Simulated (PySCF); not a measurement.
Compound: C8H9 (doublet state).
Cartesian coordinates in Å at the GFN2-xTB level; atoms count from 1:
```xyz
17
C8H9 angstrom
C     -3.8460    0.4496   -0.2485
C     -2.6119    0.1498    0.1143
C     -1.5087   -0.1776   -0.8404
C     -0.5254    0.9823   -0.8800
C      0.6899    0.9348   -0.4280
C      1.8370    0.5586    0.0942
C      2.9507    0.3288    0.5602
C      4.2276   -0.0218    1.1233
H     -4.1500    0.4452   -1.2831
H     -4.6077    0.7032    0.4692
H     -2.3265    0.1678    1.1582
H     -1.9120   -0.3317   -1.8441
H     -0.9868   -1.0810   -0.5195
H     -0.9327    1.8953   -1.3008
H      4.1028   -0.3980    2.1407
H      4.8852    0.8508    1.1547
H      4.7076   -0.7945    0.5196
```

The hyperfine couplings belong to this conformer and change with its torsions.

The species is `C=CC/C=[C]\C#CC` [radical].

Computed, not measured: UKS B3LYP, pcH-1 on C H, non-relativistic, mean-field spin-orbit, GIAO (PySCF 2.14.0). Isolated species at its GFN2-xTB geometry (one conformer only). The geometry wasn't refined by DFT: couplings that depend on bond lengths, twists or pyramidal angles can differ widely from those at the functional's own minimum. No stability test was run, so a lower SCF solution isn't excluded. ⟨S²⟩ is 0.775 where a pure state has 0.75.

(1) Break the g tensor into its mass correction, gauge correction and orbital-Zeeman/spin–orbit terms.

(2) What are the electron Larmor frequencies g μB B/h along the three axes at 3350 mT?

(3) How much does each term add to the isotropic shift?

(4) In a frozen sample, at which fields do the three g values resonate at 9.5, 34, 94 and 263 GHz (hyperfine left aside), and which band first spreads them over more than twice a line width of 1.0 mT?

Results:

(1) 
| Δg (ppm) | 1 | 2 | 3 |
| --- | --- | --- | --- |
| relativistic mass correction | -150 | -150 | -150 |
| gauge correction | 39 | 0 | 31 |
| orbital Zeeman/spin–orbit | -824 | 17 | 643 |
| total | -935 | -132 | 525 |

So g = 2.00138, 2.00219, 2.00284 and g_iso = 2.00214; the tensor is rhombic: the two nearest values differ by 45 % of g3 − g1. Axes: g1 points within 1° of the C5–C6 bond.

(2) 93.8398, 93.8774, 93.9082 GHz for g1, g2 and g3, a range of 68.4 MHz.

(3) The mass correction -150, the orbital-Zeeman/spin–orbit term -54 and the gauge correction 24 ppm, for a total of -181 ppm. The mass correction is the largest in size. The mass correction is the same along every axis, so the anisotropy comes from the other two: their spans along these axes are 39 (gauge) and 1468 ppm (orbital Zeeman/spin–orbit).

(4) 
```tsv
band	GHz	B(g3) mT	B(g2) mT	B(g1) mT	spread mT
X	9.5	338.89	339.01	339.14	0.25
Q	34.0	1212.89	1213.28	1213.77	0.88
W	94.0	3353.27	3354.38	3355.72	2.45
J	263.0	9382.03	9385.11	9388.88	6.84
```

The spread grows in proportion to the frequency. W band is the first where it exceeds 2.0 mT.

The largest Mulliken spin populations are on C5 (+0.72), C7 (+0.57), C6 (-0.25) and C4 (-0.15).

The HOMO–LUMO gaps are 4.11 eV among the α and 4.18 eV among the β orbitals.

The PySCF run behind this (17 atoms in its input) needed 2.8 min of wall time on one thread of AMD EPYC, with a peak memory of 1.1 GiB. The host was shared, so the time is rough.
